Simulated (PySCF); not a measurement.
A mixed set of molecules.

All values: PBE0/def2-SVPD (PySCF) at GFN2-xTB geometries, gas phase, one conformer each. Core orbitals are frozen in the response; Δα² is half the sum of the squared differences of the principal polarisabilities.

Question: Rank by mean static polarisability, lowest first.
A. `O[SiH2]C1=CC=CS1`
B. `C=CC(C=C)C=O`
C. `C=CC1=C(CO)C1`
D. `O=C1CO[C@@]1(F)CCl`
E. `C=C(C#CC)CO`
F. `C([C@@](C)(OC=O)CF)=C`

Answer: D (9.64 Å³), B (11.28 Å³), F (11.66 Å³), E (11.96 Å³), C (12.19 Å³), A (13.48 Å³).

Question: Rank by HOMO energy, lowest first.
A. `O=C1CO[C@@]1(F)CCl`
B. `C=CC(C=C)C=O`
C. `C=CC1=C(CO)C1`
D. `C=C[C@](C)(CF)OC=O`
E. `C=C(C#CC)CO`
F. `O[SiH2]c1cccs1`

Answer: A (-8.18 eV), D (-7.93 eV), B (-7.31 eV), F (-7.07 eV), E (-6.80 eV), C (-6.50 eV).

All values together:

```
            SMILES    formula  μ (D)  HOMO (eV)  LUMO (eV)  α (Å³)  Δα (Å³)  electrons  α per electron (Å³)
       C=C(C#CC)CO      C6H8O   2.15      -6.80      -0.63   11.96     8.32         52                0.230
   FC(F)(F)SC1=CC1    C4H3F3S   1.55      -6.96      -0.53   10.26     4.99         70                0.147
      C=CC(C=C)C=O      C6H8O   2.50      -7.31      -1.13   11.28     2.90         52                0.217
C=C[C@](C)(CF)OC=O    C6H9FO2   1.98      -7.93      -0.40   11.66     4.17         70                0.167
    O[SiH2]c1cccs1   C4H6OSSi   1.66      -7.07      -0.82   13.48     6.38         68                0.198
O=C1CO[C@@]1(F)CCl  C4H4ClFO2   1.22      -8.18      -1.87    9.64     0.74         70                0.138
     C=CC1=C(CO)C1      C6H8O   1.59      -6.50      -1.15   12.19     9.10         52                0.234
```

Conformers: `[CH2:1]=[C:2]([C:3]#[C:4][CH3:5])[CH2:6][OH:7]` with C1–C2–C6–O7 -12°, C2–C6–O7–H -57°; `[F:1][C:2]([F:3])([F:4])[S:5][C:6]1=[CH:7][CH2:8]1` with C2–S5–C6–C7 180°; `[CH2:1]=[CH:2][CH:3]([CH:4]=[CH2:5])[CH:6]=[O:7]` with C1–C2–C3–C4 -120°, C2–C3–C4–C5 120°, C2–C3–C6–O7 59°; `[CH2:1]=[CH:2][C@:3]([CH3:4])([CH2:5][F:6])[O:7][CH:8]=[O:9]` with C1–C2–C3–C4 52°, C2–C3–C5–F6 60°, C2–C3–O7–C8 177°, C3–O7–C8–O9 -2°; `[OH:1][SiH2:2][c:3]1[cH:4][cH:5][cH:6][s:7]1` with H–O1–Si2–C3 45°, O1–Si2–C3–C4 165°; `[O:1]=[C:2]1[CH2:3][O:4][C@@:5]1([F:6])[CH2:7][Cl:8]` with O4–C5–C7–Cl8 64°; `[CH2:1]=[CH:2][C:3]1=[C:4]([CH2:5][OH:6])[CH2:7]1` with C1–C2–C3–C4 -179°, C3–C4–C5–O6 -156°, C4–C5–O6–H -44°.

How closely does the mean polarisability follow the number of electrons in this set?

The correlation coefficient is -0.29; α per electron runs from 0.138 to 0.234 Å³.

Time and hardware: 7 timed runs behind this (TDDFT PBE0/def2-SVPD; inputs of 11 to 18 atoms) took 21 to 47 s of wall time each (median 35 s), on one thread of various AMD EPYC and Arm Neoverse processors. The hosts were shared with other jobs.
